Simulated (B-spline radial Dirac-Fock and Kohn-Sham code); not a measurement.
## Energy-loss ionisation edge M2 of Lv

System: the Lv atom, 1s2 2s2 2p6 3s2 3p6 3d10 4s2 4p6 4d10 4f14 5s2 5p6 5d10 5f14 6s2 6p6 6d10 7s2 7p4 (predicted ground configuration). The computed values come from an atomic code on a B-spline grid: the first Born approximation with generalised oscillator strengths from a Dirac-Hartree-Slater potential (longitudinal and transverse terms; continuum final states only, so no white lines or fine structure). The edge is taken at 11438.5 eV (orbital energy of the model).

Input file task.json (cfg lists n, l and occupation; rrms is the nuclear radius in fm):

```json
{"items": [{
  "Z": 116,
  "q": 0,
  "cfg": [[1, 0, 2], [2, 0, 2], [2, 1, 6], [3, 0, 2], [3, 1, 6], [3, 2, 10], [4, 0, 2], [4, 1, 6], [4, 2, 10], [4, 3, 14], [5, 0, 2], [5, 1, 6], [5, 2, 10], [5, 3, 14], [6, 0, 2], [6, 1, 6], [6, 2, 10], [7, 0, 2], [7, 1, 4]],
  "A": 293,
  "rrms": 6.1226,
  "do": "eels",
  "beams": [[60, 5], [60, 20], [60, 100], [80, 5], [80, 10], [80, 50], [100, 100], [120, 10], [120, 100], [200, 10], [200, 20], [300, 10], [300, 20], [300, 50]]
}]}
```

Command: `python xray2_run.py task.json out`

Partial cross sections σ(β, Δ) in barn, integrated over a window Δ above the edge and up to the collection semi-angle β, for parallel illumination:

| E₀ (kV) | β (mrad) | Δ = 25 eV | Δ = 50 eV | Δ = 100 eV | Δ = 200 eV | Δ = 300 eV |
| --- | --- | --- | --- | --- | --- | --- |
| 60 | 5 | 0.000312 | 0.000657 | 0.00133 | 0.00264 | 0.00389 |
| 60 | 20 | 0.00494 | 0.0104 | 0.0211 | 0.0418 | 0.0617 |
| 60 | 100 | 0.0986 | 0.209 | 0.427 | 0.845 | 1.25 |
| 80 | 5 | 0.000427 | 0.000891 | 0.00180 | 0.00357 | 0.00528 |
| 80 | 10 | 0.00170 | 0.00355 | 0.00719 | 0.0142 | 0.0210 |
| 80 | 50 | 0.0378 | 0.0793 | 0.161 | 0.319 | 0.471 |
| 100 | 100 | 0.130 | 0.275 | 0.561 | 1.11 | 1.65 |
| 120 | 10 | 0.00263 | 0.00546 | 0.0110 | 0.0219 | 0.0323 |
| 120 | 100 | 0.140 | 0.295 | 0.603 | 1.20 | 1.77 |
| 200 | 10 | 0.00468 | 0.00965 | 0.0195 | 0.0386 | 0.0572 |
| 200 | 20 | 0.0177 | 0.0365 | 0.0737 | 0.146 | 0.216 |
| 300 | 10 | 0.00791 | 0.0163 | 0.0328 | 0.0651 | 0.0964 |
| 300 | 20 | ? | ? | ? | ? | ? |
| 300 | 50 | 0.0939 | 0.196 | 0.399 | 0.793 | 1.18 |

Q: Give the row for 300 kV and 20 mrad.

A: 0.0281 b for 25 eV, 0.0580 b for 50 eV, 0.117 b for 100 eV, 0.233 b for 200 eV, 0.345 b for 300 eV.
